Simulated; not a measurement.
W LXVII, 8 electrons, occupied as [He] 2s2 2p3 3d1 (not the ground configuration).

Method: Dirac Kohn-Sham, PBE, spin-unpolarised, spherical densities, finite nucleus; open shells fill j = l - 1/2 first; Fermi nuclear charge, rms radius 5.3658 fm; computed with a radial shooting solver on a logarithmic mesh with Libxc functionals.

Energy parts (hartree):
| part | energy |
|---|---|
| total | -9571.8571 |
| kinetic | 11323.9723 |
| electron-nucleus | -21303.1592 |
| Hartree | 514.1396 |
| exchange-correlation | -106.8098 |

Orbitals (lengths in bohr, moments of r in powers of bohr; r(90%) holds 90 % of the orbital's charge):
\begin{tabular}{lrrr}
orbital & occ. & eigenvalue (hartree) & r(90%) \\ \hline
1s1/2 & 2 & -2801.777 & 0.0333 \\
2s1/2 & 2 & -664.0754 & 0.116 \\
2p1/2 & 2 & -651.6712 & 0.102 \\
2p3/2 & 1 & -598.1664 & 0.111 \\
3d3/2 & 1 & -254.7696 & 0.227 \\
3d5/2 & 0 & -250.9230 & 0.231 \\
\end{tabular}

The highest occupied level is 3d3/2 at -6932.6 eV. The electron density at the nucleus is 1.386e+06 e/bohr^3. The density falls to 0.001 e/bohr^3 at r = 0.47 bohr. Summed over all electrons, <r^2> = 0.05495 bohr^2, which gives a Langevin (diamagnetic) susceptibility term of -0.0435 x 10^-6 cm^3/mol.

Timing: the calculation behind this took 0.07 s of wall time on one thread of Arm Neoverse N1. The host was shared with other jobs, which can slow a run.
